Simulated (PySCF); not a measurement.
HMoO₃ (SMILES [O]=[Mo+](=[O])[OH]), charge +1, singlet, geometry from GFN2-xTB (such geometries of metal compounds can be far from the true shape) (the multiplicity is a formal guess) (core potentials on Mo).

PySCF was given this input:
```python
from pyscf import gto, scf, dft

mol = gto.M(
    atom='''
Mo    0.09223146    0.08525015    0.13176003
O     1.36355371   -0.59271083   -0.67407667
O    -0.72246328   -1.01222082    1.05755379
O    -0.93177700    0.98272098   -0.88439273
H    -1.54822875    1.39717903   -1.52659646
''',
    basis='def2-svpd',
    ecp={'Mo': 'def2-svpd'},
    charge=1,
    verbose=3,
)

mf = dft.RKS(mol)
mf.xc = 'wb97x'
mf = mf.density_fit(auxbasis='def2-universal-jkfit')
mf.kernel()
```

Task: What Mulliken (on the basis functions themselves) charges in atom order does DF-WB97X/def2-SVPD (PySCF) give?

Result: Mo1 2.29, O2 -0.52, O3 -0.52, O4 -0.38, H5 0.13

Task: Give the nuclear repulsion energy at the level DF-WB97X/def2-SVPD.

Result: 152.7065 Eh

Task: What is the computed HOMO energy (DF-WB97X/def2-SVPD)?

Result: -18.09 eV

Task: Estimate the number of basis functions that DF-WB97X/def2-SVPD returns for this input.

Result: 111

Task: Estimate the HOMO-LUMO gap that DF-WB97X/def2-SVPD returns for this input.

Result: 9.53 eV
